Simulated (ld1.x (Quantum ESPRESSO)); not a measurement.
# Transferability test, TM potential for Ge (Z = 32)

ld1.x (Quantum ESPRESSO) 7.5 input, shortened:

```
&input
   title='Ge', zed=32., rel=1, dft='PBE', iswitch=3,
   config='[Ar] 3d10 4s2 4p2 4f-2'
 /
 &inputp
   pseudotype=2, tm=.true., lloc=-1, rcloc=0.60,
   nlcc=.true., rcore=0.55
 /
4
3S  1  0   2.00   0.00  0.75  0.75  0.0
3P  2  1   6.00   0.00  0.75  0.75  0.0
3D  3  2  10.00   0.00  0.75  0.75  0.0
4F  4  3  -2.00   0.10  0.70  0.70  0.0
 &test
   configts(1)='3s2 3p6 3d10 4s2 4p2'
 /
```

Occupied shells without a wave of their own: 4p, 4s. They enter only through the test configuration that unscreens the potential, and ld1.x also counts them in the model core charge.

Energies are relative to the spin-unpolarised reference configuration 3s2 3p6 3d10 4s2 4p2; without spin polarisation the order of configurations can differ from experiment.

ld1.x takes every shell without a wave as core, so the model core holds the 4p, 4s electrons as well and exchange and correlation see them twice. This cancels in the reference configuration, but the file is broken for other ones, and its errors say nothing about a proper core correction.

```csv
valence configuration,charge,ΔE all-electron (eV),error AE − PS (meV)
3s2 3p6 3d10 4s2 4p1,+1,7.444,-191
3s2 3p6 3d10 4s2 4p0,+2,22.883,-781
3s2 3p6 3d10 4s1 4p0,+3,57.674,-2562
3s2 3p6 3d10 4s0 4p0,+4,104.017,-5057
3s2 3p6 3d10 4s1 4p2,+1,16.160,-842
3s2 3p6 3d10 4s2 4p2.3,-0.3,-0.884,-1.4
3s2 3p6 3d9 4s2 4p3,0,29.627,+73
```

The potential misses its own reference levels by up to 0.6 eV.

The run behind this needed 1.5 s of wall time on one thread (processor not recorded).
